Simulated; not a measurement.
Reactions of GeH8N2Si, SMILES `N[SiH](N)[GeH3]`.

Isolated molecules relaxed with PBE0-D4/def2-TZVP; ΔE leaves out vibrations. CBS: MP2 limit from def2 TZ/QZ plus the TZ coupled-cluster correction, frozen cores. This one scheme is used for every species. Double bonds are as drawn, so ΔE can hold a change between cis and trans. DFT in def2-TZVPP. For Ga, Ge outer-core shells are correlated without core-valence functions, which leaves a few kJ/mol of doubt a bond. Scalar relativity is left out up to krypton. Each species was taken in one conformer, which may not be the lowest.

```
                                                                           reaction  CCSD(T)/CBS(def2) (kcal/mol)
                                 `N[SiH](N)[GeH3]` + HCl → `N[SiH](Cl)[GeH3]` + NH₃                         -12.8
                           `N[SiH](N)[GeH3]` + `BNC` → `B[N](C)[GeH3]` + `N[SiH2]N`                           2.6
                                      `N[SiH](N)[GeH3]` + H₂S → `N[SiH](N)S` + GeH₄                         -15.2
                    `N[SiH](N)[GeH3]` + `C/C=N/O` → `C/C=[N]\[GeH3]` + `N[SiH](N)O`                         -66.0
`N[SiH](N)[GeH3]` + `C#[C][Ga]([F])[Cl]` → `N[SiH](N)[Ga]([F])[Cl]` + `C#[C][GeH3]`                             ?
                 `N[SiH](N)[GeH3]` + `BC(C)C=N` → `N=C[SiH](N)N` + `B[CH](C)[GeH3]`                          -3.7
                `N[SiH](N)[GeH3]` + `C=C(C)C=O` → `C=[C]([GeH3])C=O` + `C[SiH](N)N`                             ?
              `N[SiH](N)[GeH3]` + `B[S][AlH2]` → `N[SiH2][GeH3]` + `B[S][AlH][NH2]`                          -8.8
                       `N[SiH](N)[GeH3]` + `OC(O)O` → `OC(O)[O][GeH3]` + `N[SiH2]N`                             ?
                                     `N[SiH](N)[GeH3]` + H₂ → `N[SiH2][GeH3]` + NH₃                           9.9
```

Fill in the missing values. (An estimate is asked.)

Computed: `N[SiH](N)[GeH3]` + `C#[C][Ga]([F])[Cl]` → `N[SiH](N)[Ga]([F])[Cl]` + `C#[C][GeH3]`: -1.3 kcal/mol; `N[SiH](N)[GeH3]` + `C=C(C)C=O` → `C=[C]([GeH3])C=O` + `C[SiH](N)N`: -3.1 kcal/mol; `N[SiH](N)[GeH3]` + `OC(O)O` → `OC(O)[O][GeH3]` + `N[SiH2]N`: -3.8 kcal/mol.

Largest T1 diagnostic: 0.014, for `C=[C]([GeH3])C=O`.

Wall times of runs on species here (2 to 13 atoms): PBE0-D4/def2-TZVPP single point (28 runs), 0.05 to 5.5 s each on 2 to 4 threads, plus one NVIDIA H100 GPU for one of the runs; PBE0-D4/def2-TZVP relaxation (28 runs), 0.15 s to 2.1 min each on 2 to 4 threads, plus one NVIDIA H100 GPU for 2 of the runs; PBE0-D4/def2-TZVP vibrational analysis (20 runs), 0.15 s to 3.1 min each on 2 to 4 threads, plus one NVIDIA H100 GPU for 2 of the runs; CCSD(T)/def2-TZVPP single point (28 runs), 0.1 s to 6.8 min each on 2 to 4 threads, plus one NVIDIA H100 GPU for 3 of the runs. They ran on various AMD EPYC, Arm Neoverse and Intel Xeon processors (where recorded). Some hosts and some GPUs were shared, and the program was a development build.
